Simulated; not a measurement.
Consider the ligand exchange at a B–N bond: `OB[NH][AlH2]` + `CC(=N)S` → `CC(=N)SBO` + `[NH2][AlH2]`.

Isolated molecules relaxed with PBE0-D4/def2-TZVP; ΔE leaves out vibrations. CCSD(T)/CBS is the MP2 limit (def2-TZVPP, def2-QZVPP) plus CCSD(T) − MP2 in def2-TZVPP, frozen cores. This one scheme is used for every species. Functionals use def2-TZVPP. Each species was taken in one conformer, which may not be the lowest.

`OB[NH][AlH2]`:

Z-matrix (Å, degrees):
```
B
N 1 1.428
O 1 1.364 2 123.1
H 1 1.199 2 120.7 3 -180.0
Al 2 1.788 1 128.4 3 -0.0
H 2 1.010 1 113.2 3 180.0
H 3 0.963 1 114.3 2 0.0
H 5 1.578 2 120.2 1 180.0
H 5 1.587 2 115.5 1 -0.0
```

`CC(=N)S`:

```xyz
9

C     0.596   -0.011   -0.851
C    -0.453   -0.166    0.201
N    -1.508   -0.822   -0.023
S    -0.136    0.616    1.769
H     1.548   -0.422   -0.509
H     0.754    1.046   -1.083
H     0.275   -0.536   -1.750
H    -2.137   -0.849    0.778
H     1.060    1.145    1.468
```

`CC(=N)SBO`:

Cartesian coordinates in Å:
```
C -0.132 1.561 0.278
C 0.633 0.740 -0.703
N 1.377 1.286 -1.562
S 0.495 -1.051 -0.658
B -0.655 -1.507 0.667
O -0.924 -2.811 0.899
H -1.205 1.389 0.179
H 0.091 2.610 0.088
H 0.145 1.305 1.303
H 1.839 0.609 -2.168
H -1.193 -0.698 1.353
H -0.469 -3.433 0.324
```

`[NH2][AlH2]`:

Cartesian coordinates in Å:
```
N 0.070 0.899 -0.259
Al -0.062 -0.794 0.229
H -0.674 1.439 -0.671
H 0.900 1.462 -0.167
H -1.450 -1.522 0.007
H 1.216 -1.483 0.861
```

CCSD(T)/CBS gives +35.7 kJ/mol.

Q: Another level gave +29.2 kJ/mol. Which?
A. PBE-D4/def2-TZVPP
B. SCS-MP2/def2-TZVPP
C. HF/def2-TZVPP
D. r2SCAN/def2-TZVPP

A: A. PBE-D4 29.2, r2SCAN 33.3, HF/def2-TZVPP 48.7, SCS-MP2/def2-TZVPP 37.5 kJ/mol.

Largest T1 diagnostic among the species: 0.014.

From PBE to PBE0 (25 % exact exchange), in def2-TZVPP and without D4, ΔE moves by +4.2 kJ/mol. In def2-TZVPP, CCSD(T) changes the Hartree–Fock value by −11.4 kJ/mol (the triples alone add −2.9 kJ/mol) and MP2 changes it by −14.1 kJ/mol.

CCSD(T)/CBS has its own doubt, a few kJ/mol and more with outer-core shells, so smaller differences from it don't rank the levels.

Wall-clock times of runs on species here (6 to 12 atoms): PBE-D4/def2-TZVPP single point (4 runs), 1.2 to 3.1 s each on 2 to 4 threads; PBE0-D4/def2-TZVPP single point (4 runs), 1.2 to 3.8 s each on 2 to 4 threads; PBE0-D4/def2-TZVP relaxation (4 runs), 8 to 38 s each on 2 to 4 threads; CCSD(T)/def2-TZVPP single point (4 runs), 8 s to 5.2 min each on 2 to 4 threads; PBE0-D4/def2-TZVP vibrational analysis (3 runs), 46 s to 1.8 min each on 2 threads; CCSD(T)/def2-QZVPP single point, 77 s on 2 threads. They ran on various AMD EPYC and Arm Neoverse processors (where recorded). Some hosts were shared, and the program was a development build.
